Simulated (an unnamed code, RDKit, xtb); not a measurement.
Molecule: SeO₃, net charge 0, singlet state. SMILES: O=[Se+2]([O-])[O-]

Atoms: Se1, O2, O3, O4. Bonds: Se1-O2, Se1-O3, Se1-O4.

Optimised bond lengths (Å) and angles (degrees) at several levels: GFN-FF with xtb; GFN1-xTB with xtb; GFN2-xTB with xtb; B3LYP-D3(BJ)/def2-TZVP with the unnamed code. The GFN-FF and GFN1-xTB runs started from the planar (D3h) B3LYP geometry and kept that symmetry; no frequencies were computed for them, so their planar structures are not confirmed as minima.

| coordinate | GFN-FF | GFN1-xTB | GFN2-xTB | B3LYP-D3(BJ)/def2-TZVP |
|---|---|---|---|---|
| Se1-O2 | 1.625 | 1.517 | 1.540 | 1.601 |
| O2-Se1-O3 | 120.0 | 120.0 | 120.0 | 120.0 |
